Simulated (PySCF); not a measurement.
Several orderings of computed values.

Each SMILES stands for a single optimised conformer of the isolated species, non-relativistic unless stated; the electronic structure was computed with PySCF and density fitting.

The conformers computed, where there is a choice (atom-mapped SMILES and torsion angles):
- `[CH3:1]/[CH:2]=[C:3](\[SiH3:4])[C:5](=[O:6])[Cl:7]`: C2–C3–C5–O6 155°
- `[CH2:1]=[C:2]([CH2:3][CH2:4][CH3:5])[CH:6]1[CH2:7][CH2:8]1`: C1–C2–C3–C4 114°, C2–C3–C4–C5 -178°, C1–C2–C6–C7 42°
- `[CH3:1][C:2]1=[CH:3][P@@:4]1(=[S:5])[C:6]([CH3:7])([CH3:8])[CH3:9]`: C3–P4–C6–C7 26°

The conformers of `CC(C)C1CC=CC1`, `CC[C@H]1C=C(C)CC1` and `C1C[C@@H]2CC[C@H](C1)C2` aren't listed.

Question: Rank by electronic spatial extent ⟨r²⟩ about the centre of nuclear charge, lowest first (B3LYP/def2-SVPD at GFN2-xTB geometries).
A. `CC1CSC1`
B. `CC1(C)CS1`
C. `CC1=CC=CC=CC1=O`
D. `C/C=C(\[SiH3])C(=O)Cl`

Answer: B (523 bohr²), A (553 bohr²), C (1134 bohr²), D (1302 bohr²).

Question: Rank by HOMO energy, lowest first (PBE0/pcSseg-1 at GFN2-xTB geometries).
A. `C=C(C1CC1)CCC`
B. `CC[C@H]1C=C(C)CC1`
C. `CC1=C[P@@]1(=S)C(C)(C)C`
D. `CC(C1CC=CC1)C`

Answer: A (-7.05 eV), D (-6.88 eV), B (-6.60 eV), C (-6.20 eV).

Give the two extremes of that set in hartree.

`C=C(CCC)C1CC1`: -0.259 Eh; `CC1=C[P@@]1(=S)C(C)(C)C`: -0.228 Eh.

Question: Rank by HOMO–LUMO gap, highest first (PBE0/pcSseg-1 at GFN2-xTB geometries).
A. `C1(=C[C@@H](CC1)CC)C`
B. `C1C[C@@H]2CC[C@H](C1)C2`
C. `CC(C)C1CC=CC1`
D. `CC1=C[P@@]1(=S)C(C)(C)C`

Answer: B (9.45 eV), C (7.61 eV), A (7.39 eV), D (5.66 eV).

Question: Rank by lowest triplet excitation (Tamm–Dancoff), lowest first (TDA B3LYP/def2-SVPD at GFN2-xTB geometries).
A. `CC1(C)CS1`
B. `Cc1cccccc1=O`
C. `C[C+](C)C`
D. `C(/C(Cl)=O)([SiH3])=C\C`
E. `CC1CSC1`

Answer: B (2.45 eV), D (3.56 eV), E (4.12 eV), A (4.33 eV), C (5.21 eV).

Question: Rank by smallest rotational constant, lowest first (GFN2-xTB).
A. `Cc1cccccc1=O`
B. `C/C=C(\[SiH3])C(=O)Cl`
C. `CC1CSC1`
D. `CC1(C)CS1`
E. `CC1=C[P@@]1(=S)C(C)(C)C`
F. `C[C+](C)C`

Answer: E (0.776 GHz), B (0.864 GHz), A (1.023 GHz), C (2.447 GHz), D (3.043 GHz), F (4.543 GHz).

Give the two extremes of that set in cm⁻¹.

`CC1=C[P@@]1(=S)C(C)(C)C`: 0.0259 cm⁻¹; `C[C+](C)C`: 0.1515 cm⁻¹.

Question: Rank by lowest singlet excitation, lowest first (TDDFT B3LYP/def2-SVPD at GFN2-xTB geometries).
A. `C/C=C(\[SiH3])C(=O)Cl`
B. `CC1(C)CS1`
C. `CC1CSC1`
D. `C[C+](C)C`
E. `CC1=CC=CC=CC1=O`

Answer: E (3.48 eV), A (4.39 eV), C (4.55 eV), B (4.72 eV), D (5.70 eV).

By how much do the two ends of that ranking differ?

By 2.22 eV, between `C[C+](C)C` and `Cc1cccccc1=O`.

Wall-clock times: TDDFT B3LYP/def2-SVPD (5 runs, 13 to 17 atoms), 8.5 s to 2.1 min each; PBE0/pcSseg-1 NMR shielding (5 runs, 22 atoms), 31 s to 2.1 min each. They ran on one thread of various Arm Neoverse processors (where recorded). This isn't a like-for-like benchmark. Some hosts were shared with other jobs.
